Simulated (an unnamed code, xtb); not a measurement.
One start relaxed at several levels (xtb for GFN2-xTB, else the unnamed code in def2-TZVP; the unnamed code runs restricted): C2H6Ge2 (intended: SMILES [GeH3][GeH]1[CH]=[CH]1), all coordinates scaled by 1.40.

```xyz
10

Ge     0.0683     1.6544    -1.8627
Ge    -1.1525    -0.2587     0.6017
C     -0.0032    -2.5061     0.8922
C      0.7997    -1.0243     2.0367
H      1.2757     0.4324    -3.1885
H      1.2957     3.2279    -1.0104
H     -1.5731     2.5340    -2.9765
H     -2.6212     0.5265     1.9928
H      0.0514    -3.9625     0.4675
H      1.8593    -0.6237     3.0471
```
Charge 0, spin multiplicity 1.

Bonds are judged by distance (1.2 times the sum of covalent radii, 1.32 for bridging hydrogen, 1.5 where pieces are held stiffly; atoms across a flat four-ring of two O, N, S or halogen bridges, and doubly bridged s-block atoms, are not joined).

```tsv
level	first stationary point	lowering from it (kcal/mol)	final structure	point group	C–C bonds (Å)	C–Ge bonds (Å)	Ge–Ge bonds (Å)	lowest mode (cm⁻¹)	rough cost (core-s, shared machine)
GFN2-xTB	minimum	0.0	lost Ge–Ge, Ge–C; formed Ge–C (bonds: 1 C–C, 2 C–Ge, 2 C–H, 4 Ge–H)	C1	1.334	1.947 to 1.991	-	58	-
PBE	minimum	0.0	same bonds	Cs	1.325	1.943	2.426	56	400
PBE0	minimum	0.0	same bonds	Cs	___	___	___	60	800
```

Estimate the withheld PBE0 entries.


- PBE0, C–C bonds (Å): 1.316
- PBE0, C–Ge bonds (Å): 1.923
- PBE0, Ge–Ge bonds (Å): 2.412

GFN2-xTB: Another start of this set ends 8.88 kcal/mol lower at this level (C=[CH][GeH]=[GeH2]; C1).
PBE: Another start of this set ends 14.4 kcal/mol lower at this level (bonds 1 C–C, 1 C–Ge, 3 C–H, 1 Ge–Ge, 4 Ge–H; C1).
PBE0: Another start of this set ends 11.6 kcal/mol lower at this level (bonds 1 C–C, 1 C–Ge, 3 C–H, 1 Ge–Ge, 4 Ge–H; C1).
